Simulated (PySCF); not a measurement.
A series of related molecules

Theory: TDDFT CAM-B3LYP/aug-cc-pVDZ excited states, vertical, gas phase in PySCF. Geometry: PBE0-D3(BJ)/def2-SVP.

Each molecule in one low-energy conformer.

The calculation is non-relativistic, which matters for the atoms heavier than Zn.

(1) How does the largest two-photon cross section among the few lowest singlets (linear parallel light, single beam, Lorentzian half width 0.1 eV, states within 0.08 eV summed) change along this series?
- FC1=CC1=C1C=CC=C1 (H replaced by F)
- CC1=CC(=C2C=C2)C=C1 (H replaced by CH3)
- COC1=CC=CC1=C1C=C1 (H replaced by OCH3)
- [SiH3]C1=CC1=C1C=CC=C1 (H replaced by SiH3)
- C[Se]C1=CC=CC1=C1C=C1 (H replaced by SeCH3)
- ClC1=CC(=C2C=C2)C=C1 (H replaced by Cl)
- C#CC1=CC=CC1=C1C=C1 (H replaced by ethynyl)
- C#CC1=CC(=C2C=C2)C=C1 (H replaced by ethynyl)

Results:

(1) 
```csv
molecule,S1 (eV),f(S1),largest σ (GM),at photon λ (nm)
FC1=CC1=C1C=CC=C1,3.88,0.017,5.2,485
CC1=CC(=C2C=C2)C=C1,3.95,0.007,2.1,499
COC1=CC=CC1=C1C=C1,3.69,0.047,1.8,541
[SiH3]C1=CC1=C1C=CC=C1,3.81,0.051,2.3,650
C[Se]C1=CC=CC1=C1C=C1,3.51,0.068,2.1,523
ClC1=CC(=C2C=C2)C=C1,4.02,0.005,1.8,478
C#CC1=CC=CC1=C1C=C1,3.68,0.101,1.6,536
C#CC1=CC(=C2C=C2)C=C1,3.87,0.069,2.2,487
```
The largest two-photon cross section among the few lowest singlets (linear parallel light, single beam, Lorentzian half width 0.1 eV, states within 0.08 eV summed) is lowest for C#CC1=CC=CC1=C1C=C1 and highest for FC1=CC1=C1C=CC=C1.

Timing: 8 timed runs behind this (inputs of 14 to 18 atoms) took 79 s to 3.3 min of wall time each (median 99 s), on one thread of Arm Neoverse V1 or Arm Neoverse V2. The hosts were shared, so the times are rough.
